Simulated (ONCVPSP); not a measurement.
**PBEsol ONCV dataset for Pb, scalar-relativistic all-electron reference.**

Input for ONCVPSP 4.0.1:

```
# ATOM AND REFERENCE CONFIGURATION
# atsym  z   nc   nv     iexc    psfile
  Pb 82.00   13    2  -116133      upf
#
#   n    l    f
    1    0    2.00
    2    0    2.00
    2    1    6.00
    3    0    2.00
    3    1    6.00
    3    2   10.00
    4    0    2.00
    4    1    6.00
    4    2   10.00
    4    3   14.00
    5    0    2.00
    5    1    6.00
    5    2   10.00
    6    0    2.00
    6    1    2.00
#
# PSEUDOPOTENTIAL AND OPTIMIZATION
# lmax
    2
#
#   l,   rc,      ep,       ncon, nbas, qcut
    0    1.80    0.00    4    7    4.70
    1    2.20    0.00    4    8    3.90
    2    2.40    0.27    4    8    3.40
#
# LOCAL POTENTIAL
# lloc, lpopt,  rc(5),   dvloc0
    4    4    1.40    0.00
#
# VANDERBILT-KLEINMAN-BYLANDER PROJECTORs
# l, nproj, debl
    0    2    0.30
    1    2    0.50
    2    1    2.30
#
# MODEL CORE CHARGE
# icmod, fcfact, rcfact
    2    0.60    1.15
#
# LOG DERIVATIVE ANALYSIS
# epsh1, epsh2, depsh
   -2.00    5.00    0.02
#
# OUTPUT GRID
# rlmax, drl
    6.00    0.01
#
# TEST CONFIGURATIONS
# ncnf
    4
# nvcnf
#   n    l    f
    2
    6    0    2.00
    6    1    1.00
#
    2
    6    0    2.00
    6    1    0.00
#
    2
    6    0    1.00
    6    1    0.00
#
    2
    6    0    0.00
    6    1    4.00
#
```

Command:

```bash
oncvpsp.x < Pb.dat > Pb.out
```

Output (shortened: citation, most of the input echo, consistency checks and plot data are left out):

```
ONCVPSP  (Optimized Norm-Conservinng Vanderbilt PSeudopotential)
scalar-relativistic version 4.0.1

#   n    l    f        energy (Ha)
    1    0    2.00    -3.2379205E+03
    2    0    2.00    -5.7914536E+02
    2    1    6.00    -4.9673924E+02
    3    0    2.00    -1.3901794E+02
    3    1    6.00    -1.1539643E+02
    3    2   10.00    -9.1318287E+01
    4    0    2.00    -3.1460537E+01
    4    1    6.00    -2.3720614E+01
    4    2   10.00    -1.4769915E+01
    4    3   14.00    -4.8853617E+00
    5    0    2.00    -5.2988758E+00
    5    1    6.00    -3.1535426E+00
    5    2   10.00    -7.7766547E-01
    6    0    2.00    -4.4450995E-01
    6    1    2.00    -1.2923283E-01

Reference configufation results
  iterations    23
  all-electron total energy (Ha)   -2.08763193D+04

Begin loop to  construct optimized pseudo wave functions
and semi-local pseudopoentials for all angular momenta

WARNING wellstate: negative energy specified for n= 7 l=  0
WARNING scattering state with energy  0.25000000
WARNING will be used for the first projector

   Wellstate for l =  0  n =  7
     eigenvalue =   0.2500
     asymptotic potential =   0.7500
     half-point radius =  5.8954

Calculating optimized projector #   1

 for l=   0

    Fraction of norm inside rc  0.272888
    Optimizing pswf for qcut=   4.71 a_B^-1,  ecut=  11.10 Ha
    Residual kinetic energy error=  2.82D-04 Ha
 ERROR pspot:  first pseudo wave function has node,          program will stop
 ERROR pspot: try changing psp parameters for this l
```

The run stopped because the optimised pseudo-wave of the first projector has a node, so the radial equation cannot be inverted for a potential.

The run took about 0.22 s on one core of a shared server CPU.
